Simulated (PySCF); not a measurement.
Match the calculated data to a structure.

All candidates are C5H14N2Si.

| technique | computed result |
| --- | --- |
| Valence photoelectron | vertical ionisation energy: 8.05 eV [ΔSCF wB97X-D/def2-SVPD] |
| Dipole | 0.73 D [wB97X-D/def2-SVPD] |
| 1H NMR | chemical shifts (computed TMS as zero) by class: 5.38 (2 H), 3.39 (2 H), 2.92 (2 H), 2.79 (2 H), 1.69 (2 H), 1.07 (3 H), -0.19 (1 H) ppm [GIAO KT2/pcSseg-1] |
| UV, strongest line | among the 10 lowest singlet transitions: S8 at 7.59 eV (163 nm, f = 0.091) [TDDFT wB97X-D/def2-SVPD] |
| Polarisability | 100.5 au [wB97X-D/def2-SVPD] |
| UV, first state | lowest singlet excitation: 6.05 eV (205 nm, f = 0.009) [TDDFT wB97X-D/def2-SVPD] |
| Rotational structure | rotational constants A, B, C: 3.913, 0.937, 0.791 GHz [PBE0-D3(BJ)/def2-SVP] |
| NMR, other nuclei | isotropic shieldings of nuclei other than C and H, by class: 219 (1 N), 240 (1 N), 391 (1 Si) ppm [GIAO KT2/pcSseg-1] |
| 13C NMR | chemical shifts (computed TMS as zero) by class: 57.1 (1 C), 55.5 (1 C), 49.1 (1 C), 30.0 (1 C), 14.2 (1 C) ppm [GIAO KT2/pcSseg-1] |

Electronic properties: PySCF, gas phase, density fitting. Levels stand in brackets. The structure is a single PBE0-D3(BJ)/def2-SVP conformer in the gas phase; no vibrational or solvent corrections. Each NMR value is the plain mean over a class of atoms that symmetry, rotation or inversion makes alike.

**Question.** Which candidate is it?
A. `NC[C@@H]1CCN([SiH3])C1`
B. `CC(C)N1CCN[SiH2]1`
C. `CCCN1CCN[SiH2]1`

**Answer.** C. It is `CCCN1CCN[SiH2]1`. Numbering: `[CH3:1][CH2:2][CH2:3][N:4]1[CH2:5][CH2:6][NH:7][SiH2:8]1`. Its formula, C5H14N2Si, gives 1 degree of unsaturation: 1 ring and 0 π bonds in the structure found. 5 carbons fall into 5 classes; from least to most shielded: chain sp3 carbon bound to nitrogen [C3] (57.1 ppm), ring sp3 carbon bound to nitrogen [C5] (55.5 ppm), ring sp3 carbon bound to nitrogen [C6] (49.1 ppm), chain CH2 carbon [C2] (30.0 ppm), methyl carbon [C1] (14.2 ppm). Hydrogen classes from least to most shielded: 2 H on an SiH2 silicon, Si8 (5.38 ppm), 2 H on an sp3 carbon bound to nitrogen, C6 (3.39 ppm), 2 H on an sp3 carbon bound to nitrogen, C5 (2.92 ppm), 2 H on an sp3 carbon bound to nitrogen, C3 (2.79 ppm), 2 H on a chain CH2 carbon, C2 (1.69 ppm), 3 H on a methyl carbon, C1 (1.07 ppm), 1 H on a silicon-bound nitrogen, N7 (-0.19 ppm). The other shieldings belong to: 219 ppm, silicon-bound nitrogen [N4]; 240 ppm, silicon-bound nitrogen [N7]; 391 ppm, SiH2 silicon [Si8]. The first electron is taken from the HOMO, whose largest Löwdin shares are 0.53 on a silicon-bound nitrogen, 0.09 on each of 2 atoms of one kind (sp3 carbon bound to nitrogen) and 0.06 on the SiH2 silicon. The optimised geometry has point group C1 and is an asymmetric top.

The others, at the same levels:
- `NC[C@@H]1CCN([SiH3])C1` fails: its computed lowest singlet excitation is 5.82 eV (213 nm, f = 0.011) (against 6.05 eV), strongest line among the 10 lowest singlet transitions is S5 at 7.01 eV (177 nm, f = 0.057) (against S8 at 7.59 eV) and static isotropic polarisability is 102.2 au (against 100.5 au).
- `CC(C)N1CCN[SiH2]1` fails: it has 4 carbon classes against 5; its computed 13C shifts are 54.6 (1 C), 53.1 (1 C), 49.3 (1 C), 23.3 (2 C) ppm, 1H shifts are 5.49 (2 H), 3.40 (2 H), 3.13 (1 H), 3.02 (2 H), 1.22 (6 H), -0.13 (1 H) ppm and strongest line among the 10 lowest singlet transitions is S5 at 6.97 eV (178 nm, f = 0.014) (against S8 at 7.59 eV).

Wall time of the runs with 22 atoms in the input: PBE0-D3(BJ)/def2-SVP geometry optimisation, 94 s; KT2/pcSseg-1 NMR shielding (2 runs), 32 s to 2.7 min each; TDDFT wB97X-D/def2-SVPD (3 runs), 2.7 to 15 min each. They ran on one thread of various AMD EPYC, Arm Neoverse and Intel Xeon processors. The times give a sense of scale, and aren't a controlled comparison. The hosts were shared, so the times are rough.
